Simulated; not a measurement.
All-electron atom: the radon ion Rn11+ in [Xe] 4f14 5d7. Calculated with a radial shooting solver on a logarithmic mesh with Libxc functionals: scalar-relativistic Kohn-Sham, exchange-only LDA, spin-polarised, spherical densities, point nucleus; open shells are filled with parallel spins first (spin-orbit coupling, left out, can overturn this in heavy ions).

Normalised radial functions P(r) = r R(r), r in bohr:

r         5s down    5p up  5p down
0.002624   0.2087   0.0185   0.0186
0.003444   0.2347   0.0285   0.0286
0.004521   0.2549   0.0436   0.0438
0.005934   0.2627   0.0660   0.0662
0.007788   0.2497   0.0981   0.0985
0.01022    0.2052   0.1425   0.1431
0.01342    0.1198   0.2000   0.2008
0.01761   -0.0098   0.2672   0.2682
0.02312   -0.1709   0.3320   0.3333
0.03035   -0.3244   0.3690   0.3705
0.03983   -0.4001   0.3391   0.3404
0.0527    -0.3099   0.1947   0.1954
0.06917   -0.0233  -0.0641  -0.0644
0.0908     0.3582  -0.3620  -0.3635
0.1192     0.5683  -0.5155  -0.5174
0.1564     0.3311  -0.3255  -0.3265
0.2053    -0.3047   0.1999   0.2011
0.2695    -0.7956   0.6862   0.6890
0.3538    -0.5320   0.6182   0.6195
0.4643     0.4178  -0.1096  -0.1125
0.6095     1.2579  -0.9725  -0.9775
0.8064     1.3254  -1.3089  -1.3092
1.059      0.7992  -0.9821  -0.9786
1.389      0.2873  -0.4532  -0.4515
1.824      0.0571  -0.1216  -0.1219
2.394      0.0054  -0.0167  -0.0170
3.142      0.0002  -0.0010  -0.0010

5s down: eigenvalue -370.55 eV, 4 radial nodes at r = 0.0173, 0.0704, 0.182, 0.417 bohr, <r> = 0.756 bohr, 90 % of the charge inside 1.07 bohr. 5p up: eigenvalue -297.03 eV, 3 radial nodes at r = 0.0652, 0.187, 0.449 bohr, <r> = 0.846 bohr, 90 % of the charge inside 1.20 bohr. 5p down: eigenvalue -293.87 eV, 3 radial nodes at r = 0.0652, 0.187, 0.449 bohr, <r> = 0.844 bohr, 90 % of the charge inside 1.20 bohr.

Timing: the calculation behind this took 0.31 s on one thread (processor not recorded).
